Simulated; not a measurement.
Reactions of `[SiH3]C[CH2][GaH2]`.

Calculated with an electronic-structure code (gas phase, PBE0-D4/def2-TZVP geometries, no zero-point term in ΔE). CCSD(T)/CBS adds triple-zeta CCSD(T) − MP2 to the extrapolated MP2 energy (def2 sets, frozen cores). Functionals use def2-TZVPP. B3LYP here is the variant with VWN-RPA as its local correlation; programs differ in this. For As, Ga, Se outer-core shells are correlated without core-valence functions, which leaves a few kJ/mol of doubt a bond. Scalar relativity is left out up to krypton. Each species was taken in one conformer, which may not be the lowest.

```json
{"reaction": "`[SiH3]C[CH2][GaH2]` + `C[SeH]` → `C[Se][GaH2]` + `CC[SiH3]`", "PBE0-D4 (kcal/mol)": "-31.1", "ωB97X-V (kcal/mol)": "-30.6", "ωB97M-V (kcal/mol)": "-30.2", "B3LYP-D4 (kcal/mol)": "-32.1"}
{"reaction": "`[SiH3]C[CH2][GaH2]` + `COC[SeH]` → `CO[CH2][GaH2]` + `[SiH3]CC[SeH]`", "PBE0-D4 (kcal/mol)": "6.6", "ωB97X-V (kcal/mol)": "4.7", "ωB97M-V (kcal/mol)": "5.5", "B3LYP-D4 (kcal/mol)": "5.0"}
{"reaction": "`[SiH3]C[CH2][GaH2]` + arsine → `[SiH3]CC[AsH2]` + `[GaH3]`", "PBE0-D4 (kcal/mol)": "5.3", "ωB97X-V (kcal/mol)": "4.1", "ωB97M-V (kcal/mol)": "4.8", "B3LYP-D4 (kcal/mol)": "4.2"}
{"reaction": "`[SiH3]C[CH2][GaH2]` + H₂Se → `[SiH3]CC[SeH]` + `[GaH3]`", "PBE0-D4 (kcal/mol)": "7.8", "ωB97X-V (kcal/mol)": "6.6", "ωB97M-V (kcal/mol)": "7.5", "B3LYP-D4 (kcal/mol)": "6.5"}
```

(1) Give the CCSD(T)/CBS values in the same order. (An estimate is asked.)

Largest T1 diagnostic: 0.013, for `[GaH3]`.

Answers

(1) The program gave: -30.6, 5.7, 5.7, 8.5 kcal/mol.

Wall-clock times of runs on species here (3 to 13 atoms): PBE0-D4/def2-TZVPP single point (11 runs), 0.35 to 4.8 s each; wB97X-V/def2-TZVPP single point (11 runs), 0.8 to 13 s each; PBE0-D4/def2-TZVP relaxation (11 runs), 1.4 to 65 s each; CCSD(T)/def2-TZVPP single point (11 runs), 0.95 s to 5.3 min each. They ran on 2 to 4 threads of various AMD EPYC and Arm Neoverse processors (where recorded). Some hosts were shared with other jobs. The program was a development build.
